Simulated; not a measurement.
The cluster BiC8⁺, relaxed as a singlet with RKS PBE-D4/def2-SVP, starting from the GFN1-xTB geometry. Force threshold 0.02 eV/Å.

In the def2 sets Bi takes a core potential; there is no spin–orbit coupling. The restricted singlet is unstable towards broken spin symmetry in Hartree–Fock (as tested in another run); at PBE-D4/def2-SVP this wasn't settled. Another isomer (singlet) lies 0.80 eV lower at PBE0-D4/def2-TZVP; other spin states weren't run for this one.

Start:

```tsv
atom	x (Å)	y (Å)	z (Å)
Bi1	-2.964	-1.321	0.648
C2	1.564	-0.313	0.883
C3	-1.489	-0.157	-0.355
C4	0.410	1.202	-1.305
C5	0.412	-0.892	1.020
C6	-0.747	0.736	-0.955
C7	-0.884	-0.910	0.860
C8	1.549	1.354	-0.685
C9	2.149	0.302	-0.110
```

(1) Estimate the energy that the relaxation releases and the steps that it takes.

(2) Does the start keep its bonding?

(3) Predict the relaxed structure.

## Answers

(1) 12.4 kcal/mol, in 35 steps; 43 s on 4 threads of Arm Neoverse V2 on a shared host. No frequencies were taken in this run, so the end may be a saddle point.

(2) By distances, no bond broke or formed. The bond that changes most is C3–C7, from 1.55 to 1.41 Å (atoms count from 1).

(3) 
```xyz
9

Bi   -3.0523   -1.5264    0.5477
C     1.5159   -0.3043    0.7265
C    -1.5769   -0.0391   -0.1677
C     0.3477    1.2621   -1.3063
C     0.4330   -0.8154    1.1190
C    -0.7643    0.8340   -0.8783
C    -0.9123   -0.8924    0.7356
C     1.5793    0.9499   -0.8277
C     2.4299    0.5317    0.0511
```
Bond lengths: 8 × C–C 1.26 to 1.41 Å; 2 × Bi–C 2.21 to 2.24 Å.
